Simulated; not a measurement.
Al IV, configuration [Ne] (the NIST ground configuration).

All-electron calculation, scalar-relativistic Kohn-Sham, B86b exchange with PBE correlation, spin-polarised, spherical densities, finite nucleus; Fermi nuclear charge, rms radius 3.061 fm. Program: a radial shooting solver on a logarithmic mesh with Libxc functionals.

Energy parts (eV):
| part | energy |
|---|---|
| total | -6553.530 |
| kinetic | 6566.789 |
| electron-nucleus | -15322.262 |
| Hartree | 2687.357 |
| exchange-correlation | -485.413 |

Orbitals (lengths in bohr, moments of r in powers of bohr; r(max) is where P^2 peaks):
orbital  occ.  eigenvalue (eV)   r(max)
1s          2        -1547.522  0.07833
2s          2        -142.7327   0.4956
2p          6        -104.2174   0.4272

The highest occupied level is 2p at -104.22 eV. Summed over all electrons, <r^2> = 3.675 bohr^2, which gives a Langevin (diamagnetic) susceptibility term of -2.91 x 10^-6 cm^3/mol. The density falls to 0.001 e/bohr^3 at r = 1.98 bohr. The electron density at the nucleus is 1502 e/bohr^3 (large components only). For comparison, the ionisation energy in NIST's Atomic Spectra Database is 119.99 eV (measured). In exact Kohn-Sham theory the highest level is minus the ionisation energy, but local and semilocal functionals leave it too shallow, through self-interaction and a potential that decays too fast; potentials with the right tail come closer.

The run behind this took 0.1 s of wall time on one thread (processor not recorded).
